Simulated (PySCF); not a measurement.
The multiplicity was assumed; other spin states weren't computed.

B3LYP has the VWN-RPA correlation part, as in Gaussian. Excitations are Tamm–Dancoff values on a coarser integration grid. The basis has no diffuse functions, so Rydberg states are missing or too high.

# Ge2O4 started as a ring (charge 0, multiplicity 1)

Level of theory: B3LYP-D3(BJ)/def2-SVP run with PySCF 2.14.0.

```
Property                                               Result
----------------------  -------------------------------------
HOMO                                                 -8.79 eV
dipole moment                                       0.000 e·Å
LUMO                                                 -3.63 eV
HOMO–LUMO gap                                         5.16 eV
S1 excitation (TDA)                                   3.90 eV
S1 oscillator strength                                  0.000
T1 excitation (TDA)                                   3.45 eV
S1–T1 gap (TDA)                                       0.45 eV
total energy                                    -4454.2337 Ha
cost                    about 4 core-minutes (a rough figure)
```

```xyz
6

Ge     1.1969     0.0004     0.5411
Ge    -1.1969    -0.0004    -0.5411
O     -0.0021     1.2450     0.0040
O      0.0022    -1.2450    -0.0040
O      2.6789     0.0005     1.2111
O     -2.6788    -0.0005    -1.2111
```
Charge 0, spin multiplicity 1.
